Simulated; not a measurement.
Reactions of AlH₅Si (`[AlH2][SiH3]`).

Program: an electronic-structure code. Geometries: PBE0-D4/def2-TZVP. ΔE: electronic, gas phase. CBS: MP2 limit from def2 TZ/QZ plus the TZ coupled-cluster correction, frozen cores. This one scheme is used for every species. Double bonds are as drawn, so ΔE can hold a change between cis and trans. Functionals use def2-TZVPP. For Ga outer-core shells are correlated without core-valence functions, which leaves a few kJ/mol of doubt a bond. Scalar relativity is left out up to krypton. One conformer a species, not always the lowest.

```tsv
reaction	CCSD(T)/CBS(def2) (eV)
`[AlH2][SiH3]` + `C#C[SiH2]N` → `C#C[SiH2][AlH][SiH3]` + NH₃	0.27
`[AlH2][SiH3]` + `C/C=C/N` → `C/C=C\[NH][AlH2]` + SiH₄	-1.09
`[AlH2][SiH3]` + `O=C[SiH2][SiH2]F` → `O=C[SiH2][SiH2][AlH2]` + `F[SiH3]`	-0.22
`[AlH2][SiH3]` + `C1N[SiH2]1` → `[AlH2][N]1C[SiH2]1` + SiH₄	-1.20
`[AlH2][SiH3]` + `FC([SiH3])SS` → `[SiH3][AlH][SH]` + `FC([SiH3])S`	?
`[AlH2][SiH3]` + `C#[C][GaH][CH3]` → `[CH3][AlH][SiH3]` + `C#[C][GaH2]`	?
`[AlH2][SiH3]` + `BCOC` → `CO[CH2][AlH][SiH3]` + BH₃	0.27
`[AlH2][SiH3]` + `SC1O[SiH2][SiH2]1` → `[AlH2][CH]1O[SiH2][SiH2]1` + `[SiH3]S`	?
`[AlH2][SiH3]` + `NCF` → `FC[NH][AlH2]` + SiH₄	-0.95
`[AlH2][SiH3]` + `O=C([SiH3])S` → `O=C([SiH3])S[SiH3]` + `[AlH3]`	-0.58
```

**Question.** Fill in the missing values. (An estimate is asked.)

**Answer.** The calculation gave: `[AlH2][SiH3]` + `FC([SiH3])SS` → `[SiH3][AlH][SH]` + `FC([SiH3])S`: -1.64 eV; `[AlH2][SiH3]` + `C#[C][GaH][CH3]` → `[CH3][AlH][SiH3]` + `C#[C][GaH2]`: -0.04 eV; `[AlH2][SiH3]` + `SC1O[SiH2][SiH2]1` → `[AlH2][CH]1O[SiH2][SiH2]1` + `[SiH3]S`: -0.87 eV.

Largest T1 diagnostic: 0.017, for `O=C([SiH3])S`.

Wall times of runs on species here (4 to 14 atoms): PBE0-D4/def2-TZVPP single point (29 runs), 0.35 to 4.6 s each; PBE0-D4/def2-TZVP relaxation (29 runs), 1.1 s to 3.1 min each; CCSD(T)/def2-TZVPP single point (29 runs), 0.85 s to 18 min each; PBE0-D4/def2-TZVP vibrational analysis (21 runs), 3.5 s to 2.8 min each. They ran on 2 to 4 threads of various AMD EPYC, Arm Neoverse and Intel Xeon processors (where recorded). Some hosts were shared with other jobs. The program was a development build.
